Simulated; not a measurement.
Start from `[Cl][Hf]([Cl])([Cl])[c]1ccccc1` and change one atom or group to get `O=Cc1ccccc1`.

PBE0-D4/def2-TZVP geometries, multiplicity 1. Each molecule was computed in one conformer, which needn't be the lowest.

Elements past krypton have def2 core potentials.

```tsv
property	`[Cl][Hf]([Cl])([Cl])[c]1ccccc1`
LUMO energy (ωB97M-V/def2-TZVPP) / eV	-0.15
HOMO energy (ωB97M-V/def2-TZVPP) / eV	-9.79
LUMO energy (PBE/def2-TZVPP) / eV	-2.89
size of the dipole moment (B3LYP/def2-TZVPP) / D	2.34
HOMO–LUMO gap (PBE/def2-TZVPP) / eV	3.86
HOMO–LUMO gap (B3LYP/def2-TZVPP) / eV	5.21
```

**Question.** What does the change do to each property? (An estimate is asked.)

**Answer.** Computed: 
```
                                        property  `O=Cc1ccccc1`  shift
           LUMO energy (ωB97M-V/def2-TZVPP) / eV           0.19   0.34
           HOMO energy (ωB97M-V/def2-TZVPP) / eV          -9.79   0.00
               LUMO energy (PBE/def2-TZVPP) / eV          -2.80   0.09
size of the dipole moment (B3LYP/def2-TZVPP) / D           3.41   1.07
             HOMO–LUMO gap (PBE/def2-TZVPP) / eV           3.08  -0.78
           HOMO–LUMO gap (B3LYP/def2-TZVPP) / eV           5.20  -0.01
```

Dipoles are sizes alone; their direction can turn.

Positive LUMOs are unbound, so they and the gaps depend on the basis.

B3LYP here is the variant with VWN-RPA as its local correlation; programs differ in this.

Wall-clock times of runs on species here (14 to 15 atoms): B97M-V/def2-TZVPP single point (2 runs), 10 to 14 s each; wB97M-V/def2-TZVPP single point (2 runs), 13 to 14 s each; PBE0-D4/def2-TZVPP single point (2 runs), 13 to 17 s each; PBE0-D4/def2-TZVP relaxation (2 runs), 30 to 96 s each. They ran on one NVIDIA H100 GPU, with 2 to 5 threads of AMD EPYC 7R13. The hosts and some GPUs were shared, so the times are rough. The program was a development build.
